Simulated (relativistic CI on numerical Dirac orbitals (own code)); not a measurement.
**Magnetism of Th3+, 5f, in a crystal field**

Calculated by Dirac-Coulomb-Breit CI, separate exchange-only KLI orbitals for each configuration, model QED (radiative potential, 1s self-energy scaled to tabulated hydrogen-like ionisation energies), valence Slater integrals scaled by 0.85, one configuration in a parametric crystal field (own radial code).

Field parameters in Wybourne normalisation; cubic f-shell fields have B⁴₄ = √(5/14) B⁴₀ and B⁶₄ = −√(7/2) B⁶₀. The field is a parameter set, without covalency.

S is read from ⟨S²⟩ = S(S + 1).

Powder χT (cm³ K mol⁻¹) by Van Vleck's formula, with temperature-independent terms:

```tsv
Field	2 K	5 K	10 K	20 K	50 K	100 K	200 K	300 K
D3d, B20 = 1350, B40 = -4800, B43 = 2090, B60 = -190, B63 = 870, B66 = 90 cm⁻¹	0.286	0.288	0.291	0.297	0.315	0.346	0.406	0.465
D3h, B20 = 2210, B40 = -2020, B60 = -600, B66 = 1140 cm⁻¹	0.513	0.514	0.516	0.519	0.529	0.546	0.579	0.613
D3h, B20 = 440, B40 = 160, B60 = 400, B66 = 890 cm⁻¹	0.556	0.563	0.574	0.597	0.659	0.724	0.773	0.79
D4h, B20 = 3580, B40 = -2270, B44 = -3240, B60 = 1900, B64 = 1250 cm⁻¹	0.441	0.442	0.443	0.445	0.453	0.465	0.49	0.515
Oh, B40 = 4740, B60 = 1370 cm⁻¹	0.188	0.19	0.194	0.201	0.222	0.257	0.328	0.399
Oh, B40 = 5770, B60 = 1520 cm⁻¹	0.179	0.181	0.184	0.19	0.208	0.238	0.298	0.358
```

Question: For D4h, B20 = 3580, B40 = -2270, B44 = -3240, B60 = 1900, B64 = 1250 cm⁻¹: what effective moment follows at 300 K?

Answer: μ_eff = √(8χT) = 2.03 μB. The LS value g√(J(J + 1)) of the free ion's ²F°5/2 level is 2.54 μB.
